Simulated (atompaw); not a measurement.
# Pseudopotential generation for curium (Cm): PAW (atompaw), PBE, scalar-relativistic.

```json
{
 "Element": "Cm (Z = 96)",
 "Generator": "atompaw 4.2.0.5",
 "Type": "PAW",
 "Functional": "PBE",
 "Relativity": "scalar-relativistic",
 "Frozen core": "[Rn]",
 "Valence charge": "10",
 "Reference configuration": "5f7 6d1.5 7s1.5 7p0",
 "Partial waves": "7s (bound): rc 3.00 bohr; 7s channel at 0.65 Ry: rc 3.00 bohr; 7p (bound, empty): rc 3.00 bohr; 7p channel at 2.65 Ry: rc 2.05 bohr; 6d (bound): rc 3.00 bohr; 6d channel at 0.3 Ry: rc 3.00 bohr; 5f (bound): rc 1.35 bohr; 5f channel at 1.3 Ry: rc 1.35 bohr",
 "Local potential": "troulliermartins scheme with l = 4 at 0 Ry, radius 2.15 bohr",
 "Core correction": "smooth core density matched at 1.55 bohr",
 "Augmentation charge": "sinc compensation charge, radius 2.65 bohr; PAW radius 3.00 bohr; waves and projectors: custom rrkj gramschmidtortho"
}
```

All-electron outer shells of the reference configuration (PBE, scalar-relativistic, ld1.x):

```
shell  level (eV)  outermost node (bohr)  outermost maximum (bohr)
   6s      -55.64                   0.72                      1.23
   6p      -25.57                   0.82                      1.49
   5f       -6.40                   0.40                      0.91
   7s       -4.39                   1.60                      3.27
   6d       -1.81                   0.98                      2.28
   7p       -1.08                   2.07                      4.88
```

Does this generation succeed?

No. atompaw 4.2.0.5 stopped with "atompaw: The overlap operator has at least one negative eigenvalue!": the overlap operator built from these waves and projectors is not positive definite.

The atompaw run behind this lasted 11 s of wall time on one thread (processor not recorded).
